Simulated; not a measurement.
Values are calculated unless marked as measured or tabulated.
Rh II, 44 electrons, occupied as [Kr] 4d8.

Code: a radial shooting solver on a logarithmic mesh with Libxc functionals. Model: Dirac Kohn-Sham, exchange-only LDA, spin-unpolarised, spherical densities, point nucleus; open shells fill j = l - 1/2 first.

Energy parts (eV):
| part | energy |
|---|---|
| total | -129960.170 |
| kinetic | 135539.143 |
| electron-nucleus | -314617.886 |
| Hartree | 52647.521 |
| exchange | -3528.948 |

Orbitals (lengths in bohr, moments of r in powers of bohr; <r^-3> diverges for s and p1/2; r(max) is where P^2 peaks):
| orbital | occ. | eigenvalue (eV) | <r> | <r^4> | r(max) | <r^-3> |
|---|---|---|---|---|---|---|
| 1s1/2 | 2 | -23001.54 | 0.03266 | 5.385e-06 | 0.02120 | - |
| 2s1/2 | 2 | -3339.532 | 0.1417 | 0.0009714 | 0.1200 | - |
| 2p1/2 | 2 | -3094.318 | 0.1204 | 0.0006365 | 0.09295 | - |
| 2p3/2 | 4 | -2949.944 | 0.1252 | 0.0007248 | 0.09704 | 3017 |
| 3s1/2 | 2 | -601.1547 | 0.3912 | 0.04736 | 0.3521 | - |
| 3p1/2 | 2 | -505.1013 | 0.3836 | 0.04760 | 0.3385 | - |
| 3p3/2 | 4 | -480.2628 | 0.3944 | 0.05291 | 0.3482 | 526.9 |
| 3d3/2 | 4 | -309.5252 | 0.3687 | 0.05027 | 0.2894 | 79.57 |
| 3d5/2 | 6 | -304.6227 | 0.3722 | 0.05200 | 0.2922 | 75.29 |
| 4s1/2 | 2 | -88.7643 | 0.9803 | 1.806 | 0.8806 | - |
| 4p1/2 | 2 | -59.5232 | 1.061 | 2.673 | 0.9264 | - |
| 4p3/2 | 4 | -55.5771 | 1.093 | 3.024 | 0.9519 | 83.60 |
| 4d3/2 | 4 | -12.7148 | 1.550 | 18.64 | 1.143 | 6.712 |
| 4d5/2 | 4 | -12.3148 | 1.574 | 19.94 | 1.155 | 6.248 |

The highest occupied level is 4d5/2 at -12.315 eV. Summed over all electrons, <r^2> = 37.51 bohr^2, which gives a Langevin (diamagnetic) susceptibility term of -29.7 x 10^-6 cm^3/mol. The density falls to 0.001 e/bohr^3 at r = 3.79 bohr. For comparison, the ionisation energy in NIST's Atomic Spectra Database is 18.080 eV (semi-empirical). In exact Kohn-Sham theory the highest level is minus the ionisation energy, but local and semilocal functionals leave it too shallow, through self-interaction and a potential that decays too fast; potentials with the right tail come closer.

Beside tabulated values, note that spin-unpolarised runs miss the spin-polarisation part of the exchange energy of open shells.

Cost: the calculation behind this took 0.12 s of wall time on one thread (processor not recorded).
